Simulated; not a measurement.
Reaction (formal exchange of groups at a B–Si bond): `BC[SiH2]BO` + `C#CC` → `CC#CBO` + `BC[SiH3]`

Calculated with an electronic-structure code (gas phase, PBE0-D4/def2-TZVP geometries, no zero-point term in ΔE). CBS: MP2 limit from def2 TZ/QZ plus the TZ coupled-cluster correction, frozen cores. This one scheme is used for every species. Functionals use def2-TZVPP. One conformer a species, not always the lowest.

CCSD(T)/CBS gives -73.9 kJ/mol.

Task: Another level gave -73.8 kJ/mol. Which?
A. HF/def2-TZVPP
B. ωB97X-V/def2-TZVPP
C. B2PLYP/def2-TZVPP
D. r2SCAN/def2-TZVPP

Result: B. ωB97X-V -73.8, B2PLYP -83.3, r2SCAN -78.7, HF/def2-TZVPP -96.4 kJ/mol.

Largest T1 diagnostic among the species: 0.014.

The D4 term adds +3.7 kJ/mol with B3LYP and +2.1 kJ/mol with PBE0; it sums over pairs of atoms, weighted by their polarisabilities, and B3LYP, whose exchange is more repulsive, gets the larger term. In def2-TZVPP, CCSD(T) changes the Hartree–Fock value by +20.9 kJ/mol (the triples alone add +1.9 kJ/mol) and MP2 changes it by +14.3 kJ/mol.

B3LYP here is the variant with VWN-RPA as its local correlation; programs differ in this.

CCSD(T)/CBS has its own doubt, a few kJ/mol and more with outer-core shells, so smaller differences from it don't rank the levels.

Wall times of runs on species here (7 to 13 atoms): PBE0-D4/def2-TZVPP single point (4 runs), 0.75 to 3.1 s each; PBE0-D4/def2-TZVP vibrational analysis (3 runs), 21 to 96 s each. They ran on 2 to 4 threads of various AMD EPYC and Arm Neoverse processors. The hosts were shared with other jobs. The program was a development build.
